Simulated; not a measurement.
Molecule: 2,3,3,3-tetrafluoropropene, C₃H₂F₄ (charge 0, singlet). SMILES: C=C(F)C(F)(F)F
Coordinates optimised at B3LYP-D3(BJ)/def2-TZVP:
```
C
C 1 1.3164
F 1 1.3411 2 122.78
H 2 1.0781 1 120.11 3 180.00
H 2 1.0803 4 119.42 1 180.00
C 1 1.5072 2 126.27 4 0.00
F 6 1.3412 1 111.25 2 0.00
F 6 1.3445 7 108.00 1 -122.11
F 6 1.3445 7 108.00 8 -115.77
```
Charge 0, spin multiplicity 1.

Property: atomisation energy (electronic, to ground-state atoms), in kcal/mol. Correlated levels leave the core frozen unless marked. Open shells are spin-unrestricted. No spin-orbit coupling. Non-relativistic. The coupled-cluster limit lacks core correlation, which all-electron functionals hold. CBS marks a two-point X^-3 extrapolation of the correlation energy; Hartree-Fock from the larger set.

```tsv
level	program	atomisation energy (kcal/mol)
HF/STO-3G	unnamed code	637.7
HF/6-31G*	unnamed code	627.4
HF/aug-cc-pVDZ	unnamed code	613.9
HF/cc-pVQZ	unnamed code	628.7
SVWN5/def2-TZVPD	unnamed code	1099.5
B3LYP-D3(BJ)/def2-TZVPD	unnamed code + dftd3	904.1
PBE0-D3(BJ)/def2-TZVP	unnamed code + dftd3	918.1
```

### Question
Estimate the value at CCSD(T)/CBS(aug-cc-pVTZ,aug-cc-pVQZ) as computed with an electronic-structure code.

### Answer
909.8 kcal/mol, so PBE0-D3(BJ)/def2-TZVP differs from it by 8.3 kcal/mol.
